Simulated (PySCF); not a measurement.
# Exercise with solution: chemical shift, span and skew from a shielding tensor

BBr₂H₂N, SMILES NB(Br)Br. Atoms are numbered in the order given.

```xyz
6

B      0.0000     0.0000    -0.6449
Br     0.0000     1.6769     0.3227
Br     0.0000    -1.6769     0.3227
N      0.0000     0.0000    -2.0310
H      0.0000    -0.8554    -2.5746
H      0.0000     0.8554    -2.5746
```
Charge 0, spin multiplicity 1.

Geometry: B3LYP-D3(BJ)/def2-SVP. Other conformers were not sampled.

GIAO shieldings from PySCF with PBE0/pcSseg-1, non-relativistic, no solvent. The symmetric part of the tensor of N4 has the principal values 56.2, 175.8, 207.0 ppm. The same nucleus in NH3 has σ = 267.4 ppm at this level (PySCF, at its B3LYP-D3(BJ)/def2-TZVP geometry). Without spin–orbit terms, shifts of atoms bonded to Cl or Br come out too high.

**Question.** Work out the isotropic shielding, the ¹⁵N shift against NH3, the span and the skew.

**Answer.** 
σ(iso) = (σ11 + σ22 + σ33)/3 = 146.3 ppm. δ = σ(ref) − σ(iso) = 267.4 − (146.3) = 121.1 ppm.
Span Ω = σ33 − σ11 = 150.8 ppm. Skew κ = 3(σ(iso) − σ22)/Ω = -0.59. Tumbling in solution averages the tensor to δ; in a static solid the shielding alone would spread this spin-1/2 line over Ω.
